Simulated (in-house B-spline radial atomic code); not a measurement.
Whole-atom quantities along the 82-electron series, configuration [Xe] 4f14 5d10 5f2 6s2. Breit and QED terms are first order and not part of the total energy; the density at the nucleus is averaged over the nuclear charge. Computed with an all-electron radial atomic-structure program (B-spline basis): Dirac-Hartree-Fock, average of the configuration, finite nuclei.

For ions that NIST doesn't list, the configuration is carried over from the isoelectronic series.

```json
{"ion": "Bk15+", "Z": "97", "E/Z² (Eh)": "-3.4139", "Σ<r²> (bohr²)": "19.136", "n(0)/Z³ (bohr⁻³)": "8.9753", "Lamb diamagnetic shielding (ppm)": "15216.3", "repulsion over attraction": "0.12653", "Breit energy (eV)": "1208.23", "vacuum polarisation (eV)": "-298.51", "Dirac less non-relativistic energy (Eh)": "-3084.46"}
{"ion": "Cf16+", "Z": "98", "E/Z² (Eh)": "-3.4346", "Σ<r²> (bohr²)": "18.211", "n(0)/Z³ (bohr⁻³)": "9.4352", "Lamb diamagnetic shielding (ppm)": "15500.2", "repulsion over attraction": "0.12515", "Breit energy (eV)": "1255.05", "vacuum polarisation (eV)": "-318.01", "Dirac less non-relativistic energy (Eh)": "-3243.29"}
{"ion": "Es17+", "Z": "99", "E/Z² (Eh)": "-3.4555", "Σ<r²> (bohr²)": "17.36", "n(0)/Z³ (bohr⁻³)": "9.9482", "Lamb diamagnetic shielding (ppm)": "15789.9", "repulsion over attraction": "0.12376", "Breit energy (eV)": "1303.4", "vacuum polarisation (eV)": "-338.91", "Dirac less non-relativistic energy (Eh)": "-3409.49"}
{"ion": "Fm18+", "Z": "100", "E/Z² (Eh)": "-3.4764", "Σ<r²> (bohr²)": "16.574", "n(0)/Z³ (bohr⁻³)": "10.462", "Lamb diamagnetic shielding (ppm)": "16085", "repulsion over attraction": "0.12237", "Breit energy (eV)": "1353.27", "vacuum polarisation (eV)": "-361.1", "Dirac less non-relativistic energy (Eh)": "-3582.96"}
{"ion": "Md19+", "Z": "101", "E/Z² (Eh)": "-3.4976", "Σ<r²> (bohr²)": "15.844", "n(0)/Z³ (bohr⁻³)": "11.044", "Lamb diamagnetic shielding (ppm)": "16386.6", "repulsion over attraction": "0.12097", "Breit energy (eV)": "1404.78", "vacuum polarisation (eV)": "-384.96", "Dirac less non-relativistic energy (Eh)": "-3764.55"}
{"ion": "No20+", "Z": "102", "E/Z² (Eh)": "-3.5189", "Σ<r²> (bohr²)": "15.166", "n(0)/Z³ (bohr⁻³)": "11.666", "Lamb diamagnetic shielding (ppm)": "16694.7", "repulsion over attraction": "0.11957", "Breit energy (eV)": "1457.96", "vacuum polarisation (eV)": "-410.48", "Dirac less non-relativistic energy (Eh)": "-3954.37"}
{"ion": "Lr21+", "Z": "103", "E/Z² (Eh)": "-3.5402", "Σ<r²> (bohr²)": "14.533", "n(0)/Z³ (bohr⁻³)": "12.269", "Lamb diamagnetic shielding (ppm)": "17008.7", "repulsion over attraction": "0.11817", "Breit energy (eV)": "1512.81", "vacuum polarisation (eV)": "-437.51", "Dirac less non-relativistic energy (Eh)": "-4152.27"}
{"ion": "Rf22+", "Z": "104", "E/Z² (Eh)": "-3.5619", "Σ<r²> (bohr²)": "13.941", "n(0)/Z³ (bohr⁻³)": "12.977", "Lamb diamagnetic shielding (ppm)": "17330.8", "repulsion over attraction": "0.11676", "Breit energy (eV)": "1569.51", "vacuum polarisation (eV)": "-466.71", "Dirac less non-relativistic energy (Eh)": "-4359.64"}
{"ion": "Db23+", "Z": "105", "E/Z² (Eh)": "-3.5837", "Σ<r²> (bohr²)": "13.386", "n(0)/Z³ (bohr⁻³)": "13.734", "Lamb diamagnetic shielding (ppm)": "17660.4", "repulsion over attraction": "0.11534", "Breit energy (eV)": "1628.07", "vacuum polarisation (eV)": "-498", "Dirac less non-relativistic energy (Eh)": "-4576.42"}
{"ion": "Sg24+", "Z": "106", "E/Z² (Eh)": "-3.6057", "Σ<r²> (bohr²)": "12.865", "n(0)/Z³ (bohr⁻³)": "14.546", "Lamb diamagnetic shielding (ppm)": "17998", "repulsion over attraction": "0.11392", "Breit energy (eV)": "1688.57", "vacuum polarisation (eV)": "-531.53", "Dirac less non-relativistic energy (Eh)": "-4803.04"}
{"ion": "Bh25+", "Z": "107", "E/Z² (Eh)": "-3.628", "Σ<r²> (bohr²)": "12.376", "n(0)/Z³ (bohr⁻³)": "15.416", "Lamb diamagnetic shielding (ppm)": "18344.2", "repulsion over attraction": "0.1125", "Breit energy (eV)": "1751.08", "vacuum polarisation (eV)": "-567.5", "Dirac less non-relativistic energy (Eh)": "-5039.97"}
{"ion": "Hs26+", "Z": "108", "E/Z² (Eh)": "-3.6506", "Σ<r²> (bohr²)": "11.914", "n(0)/Z³ (bohr⁻³)": "16.381", "Lamb diamagnetic shielding (ppm)": "18699.9", "repulsion over attraction": "0.11107", "Breit energy (eV)": "1815.73", "vacuum polarisation (eV)": "-606.26", "Dirac less non-relativistic energy (Eh)": "-5287.98"}
{"ion": "Mt27+", "Z": "109", "E/Z² (Eh)": "-3.6733", "Σ<r²> (bohr²)": "11.478", "n(0)/Z³ (bohr⁻³)": "17.271", "Lamb diamagnetic shielding (ppm)": "19063", "repulsion over attraction": "0.10964", "Breit energy (eV)": "1882.39", "vacuum polarisation (eV)": "-647.06", "Dirac less non-relativistic energy (Eh)": "-5546"}
{"ion": "Ds28+", "Z": "110", "E/Z² (Eh)": "-3.6963", "Σ<r²> (bohr²)": "11.066", "n(0)/Z³ (bohr⁻³)": "18.271", "Lamb diamagnetic shielding (ppm)": "19436.7", "repulsion over attraction": "0.10821", "Breit energy (eV)": "1951.37", "vacuum polarisation (eV)": "-691.12", "Dirac less non-relativistic energy (Eh)": "-5816.18"}
{"ion": "Rg29+", "Z": "111", "E/Z² (Eh)": "-3.7197", "Σ<r²> (bohr²)": "10.676", "n(0)/Z³ (bohr⁻³)": "19.435", "Lamb diamagnetic shielding (ppm)": "19822.4", "repulsion over attraction": "0.10677", "Breit energy (eV)": "2022.83", "vacuum polarisation (eV)": "-739", "Dirac less non-relativistic energy (Eh)": "-6099.58"}
{"ion": "Cn30+", "Z": "112", "E/Z² (Eh)": "-3.7433", "Σ<r²> (bohr²)": "10.306", "n(0)/Z³ (bohr⁻³)": "20.627", "Lamb diamagnetic shielding (ppm)": "20218.6", "repulsion over attraction": "0.10532", "Breit energy (eV)": "2096.71", "vacuum polarisation (eV)": "-790.13", "Dirac less non-relativistic energy (Eh)": "-6395.47"}
{"ion": "Fl32+", "Z": "114", "E/Z² (Eh)": "-3.7918", "Σ<r²> (bohr²)": "9.6221", "n(0)/Z³ (bohr⁻³)": "23.304", "Lamb diamagnetic shielding (ppm)": "21048.2", "repulsion over attraction": "0.10241", "Breit energy (eV)": "2252.41", "vacuum polarisation (eV)": "-904.49", "Dirac less non-relativistic energy (Eh)": "-7029.07"}
{"ion": "Mc33+", "Z": "115", "E/Z² (Eh)": "-3.8166", "Σ<r²> (bohr²)": "9.3049", "n(0)/Z³ (bohr⁻³)": "24.86", "Lamb diamagnetic shielding (ppm)": "21484.1", "repulsion over attraction": "0.10094", "Breit energy (eV)": "2334.57", "vacuum polarisation (eV)": "-968.81", "Dirac less non-relativistic energy (Eh)": "-7368.76"}
{"ion": "Lv34+", "Z": "116", "E/Z² (Eh)": "-3.8418", "Σ<r²> (bohr²)": "9.0028", "n(0)/Z³ (bohr⁻³)": "26.456", "Lamb diamagnetic shielding (ppm)": "21933.3", "repulsion over attraction": "0.099474", "Breit energy (eV)": "2419.63", "vacuum polarisation (eV)": "-1037.61", "Dirac less non-relativistic energy (Eh)": "-7723.56"}
{"ion": "Ts35+", "Z": "117", "E/Z² (Eh)": "-3.8675", "Σ<r²> (bohr²)": "8.7148", "n(0)/Z³ (bohr⁻³)": "28.234", "Lamb diamagnetic shielding (ppm)": "22398.9", "repulsion over attraction": "0.097993", "Breit energy (eV)": "2507.93", "vacuum polarisation (eV)": "-1112.26", "Dirac less non-relativistic energy (Eh)": "-8095.64"}
{"ion": "Og36+", "Z": "118", "E/Z² (Eh)": "-3.8937", "Σ<r²> (bohr²)": "8.44", "n(0)/Z³ (bohr⁻³)": "30.155", "Lamb diamagnetic shielding (ppm)": "22881.2", "repulsion over attraction": "0.096505", "Breit energy (eV)": "2599.57", "vacuum polarisation (eV)": "-1192.89", "Dirac less non-relativistic energy (Eh)": "-8485.37"}
```

(1) With what power of Z does the column «Breit energy (eV)» change over this range?

Answers

(1) A fit of the logarithm of its size against log Z from Z = 97 to 118 has slope 3.90.

Run times: 42 timed runs behind this took 0.07 to 2.1 s of wall time each (median 0.51 s), on one thread (processor not recorded).
